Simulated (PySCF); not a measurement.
A species of formula C6H5F2NO has this rotational fingerprint, computed with PBE0/def2-SVPD in PySCF (dipole) on a GFN2-xTB geometry, gas phase:

| Property | Result |
| --- | --- |
| Rotational constants | A = 3147, B = 729.4, C = 661.0 MHz |
| Dipole components | \|μa\| = 0.27 D, \|μb\| = 1.59 D, \|μc\| = 0.00 D |
| Inertial defect | -88.90 u·Å² |
| κ | -0.94 |

**Question.** Which structure is it? (One computed conformer of each.)
A. `[F:1][CH:2]([F:3])[O:4][c:5]1[cH:6][cH:7][cH:8][cH:9][n:10]1` with F1–C2–O4–C5 122°, C2–O4–C5–C6 179°
B. `[H]/[N:1]=[CH:2]\[c:3]1[cH:4][cH:5][c:6]([CH:7]([F:8])[F:9])[o:10]1` with N1–C2–C3–C4 180°, C5–C6–C7–F8 -59°

**Answer.** B. It is [H]/N=C\c1ccc(C(F)F)o1, a near-prolate asymmetric top, point group Cs. The candidates at the same level (rigid rotor, commonest isotopes):

```csv
SMILES,A (MHz),B (MHz),C (MHz),μa (D),μb (D),μc (D),Δ (u·Å²),point group,rotor
[H]/N=C\c1ccc(C(F)F)o1,3147,729.4,661.0,0.27,1.59,0.00,-88.90,Cs,near-prolate asymmetric top
FC(F)Oc1ccccn1,3650,742.9,691.4,4.28,0.03,0.00,-87.75,Cs,near-prolate asymmetric top
```

`FC(F)Oc1ccccn1` has A 16 % too high. In the right answer the mirror of this Cs structure is the ab plane, so μc vanishes by symmetry. No structure here is proved a minimum.

Of two timed runs behind this (TDDFT PBE0/def2-SVPD; inputs of 15 atoms), the shorter took 40 s of wall time and the longer 53 s, on one thread of Arm Neoverse V2 (where recorded). Some hosts were shared with other jobs, which can slow a run.
